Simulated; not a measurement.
Reaction (formal hydrolysis of a C–Al bond): `[AlH2][CH]1N[SiH2]1` + H₂O → `OC1N[SiH2]1` + `[AlH3]`

Program: an electronic-structure code. Geometries: PBE0-D4/def2-TZVP. ΔE: electronic, gas phase. CBS: MP2 limit from def2 TZ/QZ plus the TZ coupled-cluster correction, frozen cores. This one scheme is used for every species. Functionals use def2-TZVPP. HSE06 is defined as in plane-wave codes. Each species was taken in one conformer, which may not be the lowest.

`[AlH2][CH]1N[SiH2]1`:

Cartesian coordinates in Å:
```
Al 1.358 0.116 -1.296
C 0.208 -0.638 0.048
N -1.293 -0.633 -0.121
Si -0.817 0.608 0.977
H 2.927 0.039 -1.056
H 0.738 0.931 -2.507
H 0.606 -1.371 0.757
H -1.741 -1.470 0.227
H -1.027 2.002 0.534
H -0.959 0.416 2.437
```

H₂O:

Cartesian coordinates in Å:
```
O 0.310 0.172 0.160
H 0.295 -0.413 -0.600
H -0.605 0.241 0.440
```

`OC1N[SiH2]1`:

```xyz
9

O     1.105    0.376    1.193
C     0.695    0.065   -0.107
N    -0.510    0.732   -0.620
Si   -0.866   -0.909   -0.253
H     1.666    1.156    1.157
H     1.519    0.046   -0.821
H    -0.815    1.586   -0.178
H    -1.529   -1.282    1.016
H    -1.265   -1.771   -1.388
```

`[AlH3]`:

Z-matrix (Å, degrees):
```
Al
H 1 1.586
H 1 1.586 2 120.0
H 1 1.586 2 120.0 3 -179.9
```

```tsv
level	ΔE (kJ/mol)
r2SCANh-D4	89.3
r2SCAN0-D4	89.2
HSE06-D4	87.6
r2SCAN	88.4
r2SCANh	88.4
HSE06	84.9
CCSD(T)/def2-TZVPP	90.9
HF/CBS(def2)	68.2
```

What does CCSD(T)/CBS give? (Estimate.)

The program gave: +97.1 kJ/mol. The listed levels differ from it by -7.8, -7.9, -9.5, -8.7, -8.7, -12.2, -6.2, -28.9 kJ/mol.

Largest T1 diagnostic among the species: 0.013.

At CCSD(T), def2-SVP lies −33.4 kJ/mol from the extrapolated value and def2-TZVPP −6.2 kJ/mol. Leaving LDA and LC-ωPBE aside and taking each functional with its dispersion term where it has one, the values, not all of them listed here, spread over 14.6 kJ/mol, from CAM-B3LYP-D4 to PBE-QIDH. LDA lies −5.2 kJ/mol from PBE without D4.

CCSD(T)/CBS has its own doubt, a few kJ/mol and more with outer-core shells, so smaller differences from it don't rank the levels.

Wall times of runs on species here (3 to 10 atoms): HSE06-D4/def2-TZVPP single point, 0.4 s; PBE0-D4/def2-TZVPP single point (4 runs), 0.2 to 3.9 s each; B3LYP-D4/def2-TZVPP single point (4 runs), 0.25 to 6 s each; r2SCAN0-D4/def2-TZVPP single point (4 runs), 0.4 to 7 s each; PBE0-D4/def2-TZVP relaxation (4 runs), 0.8 to 48 s each; PBE0-D4/def2-TZVP vibrational analysis (4 runs), 0.8 s to 2.9 min each. They ran on 2 threads of Arm Neoverse V1 or Arm Neoverse V2 (where recorded). Some hosts were shared, so the times are rough. The program was a development build.
